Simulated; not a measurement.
Start from `FCc1ccccc1` and change one atom or group to get `CCCCc1ccccc1`.

PBE0-D4/def2-TZVP geometries, multiplicity 1. Each molecule was computed in one conformer, which needn't be the lowest.

| property | `FCc1ccccc1` |
| --- | --- |
| LUMO energy (ωB97M-V/def2-TZVPP) / eV | 1.61 |
| HOMO–LUMO gap (ωB97M-V/def2-TZVPP) / eV | 10.88 |
| size of the dipole moment (PBE/def2-TZVPP) / D | 1.44 |
| size of the dipole moment (ωB97M-V/def2-TZVPP) / D | 1.56 |
| size of the dipole moment (B3LYP/def2-TZVPP) / D | 1.57 |
| HOMO energy (B3LYP/def2-TZVPP) / eV | -6.98 |

Question: What does the change do to each property? (Best estimate.)

Answer: the program gave:
```csv
property,`CCCCc1ccccc1`,shift
LUMO energy (ωB97M-V/def2-TZVPP) / eV,1.88,0.27
HOMO–LUMO gap (ωB97M-V/def2-TZVPP) / eV,10.87,-0.01
size of the dipole moment (PBE/def2-TZVPP) / D,0.53,-0.91
size of the dipole moment (ωB97M-V/def2-TZVPP) / D,0.48,-1.08
size of the dipole moment (B3LYP/def2-TZVPP) / D,0.50,-1.07
HOMO energy (B3LYP/def2-TZVPP) / eV,-6.70,0.28
```

Dipoles are sizes alone; their direction can turn.

B3LYP here is the variant with VWN-RPA as its local correlation; programs differ in this.

Positive LUMOs are unbound, so they and the gaps depend on the basis.

Wall-clock times of runs on species here (15 to 24 atoms): PBE0-D4/def2-TZVPP single point (2 runs), 3.7 to 12 s each on 4 to 6 threads, plus one NVIDIA H100 GPU for one of the runs; PBE0-D4/def2-TZVP vibrational analysis, 10 min on 4 threads. The processor was Arm Neoverse V1 (where recorded). Some hosts and some GPUs were shared, so the times are rough. The program was a development build.
